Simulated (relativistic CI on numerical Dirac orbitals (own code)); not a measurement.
# Electric-dipole transitions in Hs LXIII

These numbers are calculated, not measured: Dirac-Coulomb-Breit CI, KLI orbitals optimised for each configuration, model QED (radiative potential, 1s self-energy scaled to tabulated hydrogen-like ionisation energies), unscaled Slater integrals (own radial code, finite nucleus).

Configuration list (outside the closed core [Ar] 3d10): 4s²4p⁶4d¹⁰, 4s²4p⁶4d⁹4f, 4s²4p⁵4d¹⁰4f, 4s4p⁶4d¹⁰4f, 4s²4p⁶4d⁹5s, 4s²4p⁶4d⁹5p, 4s²4p⁶4d⁹5d, 4s²4p⁵4d¹⁰5s, 4s²4p⁶4d⁹5f, 4s²4p⁵4d¹⁰5p, 4s²4p⁶4d⁹5g, 4s²4p⁶4d⁹6s, 4s²4p⁵4d¹⁰5d, 4s4p⁶4d¹⁰5s, 4s²4p⁶4d⁹6p, 4s²4p⁵4d¹⁰5f, 4s²4p⁶4d⁹6d, 4p⁶4d¹⁰4f², 4p⁶4d⁹4f³, 4p⁵4d¹⁰4f³, 4p⁶4d⁹4f²5s, 4p⁶4d⁹4f²5p, 4p⁶4d⁹4f²5d. Double excitations out of closed p, d and f shells are left out; levels of such configurations are missing from the list, as are those of other unlisted configurations, and high levels can miss mixing partners. These lack a partner that the ground configuration has and come out too high: 4s²4p⁵4d¹⁰5s, 4s²4p⁶4d⁹5f, 4s²4p⁵4d¹⁰5p, 4s²4p⁶4d⁹5g, 4s²4p⁶4d⁹6s.

```csv
λ vac (nm),Lower,Upper,A (s⁻¹),log gf,S velocity/length
0.55824,4s²4p⁶4d¹⁰ ¹S0 [1],4s²4p⁵4d¹⁰5d ¹P°1 [118],5.06e+13,-0.15,0.98
0.60329,4s²4p⁶4d¹⁰ ¹S0 [1],4s²4p⁶4d⁹5f ¹P°1 [93],1.15e+14,0.28,0.95
0.63677,4s²4p⁶4d¹⁰ ¹S0 [1],4s²4p⁶4d⁹5f ¹P°1 [84],1.66e+14,0.48,0.94
0.71564,4s²4p⁶4d⁹4f ³P°0 [2],4s²4p⁶4d⁹5g ³D1 [100],4.93e+13,0.06,0.94
0.71580,4s²4p⁶4d⁹4f ³H°5 [4],4s²4p⁶4d⁹5g ³H5 [106],1.50e+13,0.10,0.97
0.71651,4s²4p⁶4d⁹4f ³P°1 [3],4s²4p⁶4d⁹5g ³D2 [101],5.38e+13,0.32,0.95
0.71716,4s²4p⁶4d⁹4f ³H°4 [14],4s²4p⁶4d⁹5g ³I5 [117],1.07e+14,0.96,0.97
0.71762,4s²4p⁶4d⁹4f ³F°2 [15],4s²4p⁶4d⁹5g ³D3 [120],5.77e+13,0.49,0.96
0.71766,4s²4p⁶4d⁹4f ³D°2 [5],4s²4p⁶4d⁹5g ³F3 [103],6.15e+13,0.52,0.96
0.71817,4s²4p⁶4d⁹4f ³H°5 [4],4s²4p⁶4d⁹5g ³I6 [102],1.06e+14,1.03,0.97
0.71836,4s²4p⁶4d⁹4f ³P°1 [3],4s²4p⁶4d⁹5g ³D1 [100],5.55e+13,0.11,0.94
0.71874,4s²4p⁶4d⁹4f ³F°3 [6],4s²4p⁶4d⁹5g ³G4 [105],7.41e+13,0.71,0.97
0.71892,4s²4p⁶4d⁹4f ³G°4 [7],4s²4p⁶4d⁹5g ³H5 [106],9.06e+13,0.89,0.97
0.71912,4s²4p⁶4d⁹4f ³G°4 [7],4s²4p⁶4d⁹5g ³G4 [105],2.71e+13,0.28,0.96
0.71943,4s²4p⁶4d⁹4f ³G°3 [16],4s²4p⁶4d⁹5g ³H4 [124],9.40e+13,0.82,0.97
0.71953,4s²4p⁶4d⁹4f ³D°2 [5],4s²4p⁶4d⁹5g ³D2 [101],4.40e+13,0.23,0.95
0.71961,4s²4p⁶4d⁹4f ³F°3 [6],4s²4p⁶4d⁹5g ³F3 [103],3.82e+13,0.32,0.95
0.72998,4s²4p⁶4d⁹4f ³P°2 [17],4s²4p⁶4d⁹5g ³F3 [122],7.19e+13,0.60,0.95
0.73102,4s²4p⁶4d⁹4f ¹D°2 [9],4s²4p⁶4d⁹5g ¹F3 [107],8.07e+13,0.66,0.96
0.73145,4s²4p⁶4d⁹4f ³H°6 [8],4s²4p⁶4d⁹5g ³I7 [104],1.08e+14,1.11,0.97
0.73172,4s²4p⁶4d⁹4f ³H°5 [18],4s²4p⁶4d⁹5g ³I6 [123],1.08e+14,1.05,0.97
0.73222,4s²4p⁶4d⁹4f ³F°3 [19],4s²4p⁶4d⁹5g ³F4 [126],9.42e+13,0.83,0.97
0.73252,4s²4p⁶4d⁹4f ³F°4 [10],4s²4p⁶4d⁹5g ³G5 [108],9.04e+13,0.90,0.97
0.73259,4s²4p⁶4d⁹4f ³G°4 [20],4s²4p⁶4d⁹5g ³H5 [127],9.97e+13,0.95,0.97
0.73328,4s²4p⁶4d⁹4f ³G°5 [11],4s²4p⁶4d⁹5g ³H6 [109],9.70e+13,1.01,0.97
0.73356,4s²4p⁶4d⁹4f ³D°3 [12],4s²4p⁶4d⁹5g ¹G4 [110],8.42e+13,0.79,0.97
0.73607,4s²4p⁶4d⁹4f ¹P°1 [21],4s²4p⁶4d⁹5g ¹D2 [125],7.00e+13,0.45,1.03
0.73890,4s²4p⁶4d⁹4f ³D°1 [13],4s²4p⁶4d⁹5g ¹D2 [111],7.16e+13,0.47,0.99
0.80352,4s²4p⁶4d¹⁰ ¹S0 [1],4s²4p⁶4d⁹5p ¹P°1 [42],2.45e+13,-0.15,0.97
1.1885,4s²4p⁶4d⁹4f ³P°2 [17],4s²4p⁵4d¹⁰4f ³D3 [44],1.43e+13,0.33,0.91
1.1911,4s²4p⁶4d⁹4f ³H°5 [18],4s²4p⁵4d¹⁰4f ³G4 [45],2.64e+13,0.70,0.95
1.1923,4s²4p⁶4d⁹4f ³H°4 [14],4s²4p⁵4d¹⁰4f ³G3 [38],2.76e+13,0.61,0.96
1.2008,4s²4p⁶4d⁹4f ³F°3 [19],4s²4p⁵4d¹⁰4f ³D3 [44],1.53e+13,0.36,0.96
1.3408,4s²4p⁵4d¹⁰4f ³G5 [26],4s4p⁶4d¹⁰4f ³F°4 [66],1.92e+13,0.67,0.97
1.3410,4s²4p⁵4d¹⁰4f ³G4 [23],4s4p⁶4d¹⁰4f ³F°3 [64],2.00e+13,0.58,0.97
2.2743,4s²4p⁶4d¹⁰ ¹S0 [1],4s²4p⁶4d⁹4f ¹P°1 [21],1.30e+13,0.48,0.71
2.6449,4s²4p⁶4d⁹4f ³H°5 [4],4s²4p⁵4d¹⁰4f ³G4 [23],3.46e+12,0.51,0.89
2.6468,4s²4p⁶4d⁹4f ³H°6 [8],4s²4p⁵4d¹⁰4f ³G5 [26],3.34e+12,0.59,0.89
2.6502,4s²4p⁶4d⁹4f ³G°5 [11],4s²4p⁵4d¹⁰4f ³F4 [28],2.49e+12,0.37,0.89
2.6556,4s²4p⁶4d⁹4f ³G°4 [7],4s²4p⁵4d¹⁰4f ³F3 [25],2.73e+12,0.30,0.89
2.7764,4s²4p⁶4d⁹5p ³F°2 [36],4s²4p⁶4d⁹5d ³G3 [69],5.25e+12,0.63,1.03
2.7821,4s²4p⁶4d⁹5p ³F°3 [33],4s²4p⁶4d⁹5d ³G4 [54],5.20e+12,0.73,1.03
3.1293,4s²4p⁶4d⁹5s ³D2 [35],4s²4p⁶4d⁹5p ³F°3 [49],3.62e+12,0.57,1.02
3.1306,4s²4p⁶4d⁹5s ³D3 [30],4s²4p⁶4d⁹5p ³F°4 [39],3.59e+12,0.68,1.03
5.9259,4s²4p⁶4d⁹5p ³F°4 [39],4s²4p⁶4d⁹5d ³G5 [59],7.68e+11,0.65,1.06
```

Terms are leading LS components. Brackets give the number of a level in order of energy, since labels repeat. The list gives strong lines, with weight on those to low levels, among the lowest 400 of 2658 levels, so that lines to higher ones, which can be the strongest, are missing. Levels whose partners in the same complex of configurations lie outside the list can be far off, and so can their lines. Rates are taken at the computed energies, electric ones in the length gauge. A velocity-to-length ratio far from 1 marks an uncertain rate.

At this charge energies of transitions that change n are usually good to better than 1 %, and those within a shell (Δn = 0) to a few per cent.

LS names give the leading component of a level, which can be under half, so a name can repeat, a term be missing and a line seem to break the LS rules.

Run time: the calculation behind this needed 3.7 s (wall time) on one thread of Arm Neoverse V2. The host was shared, so the time is rough.
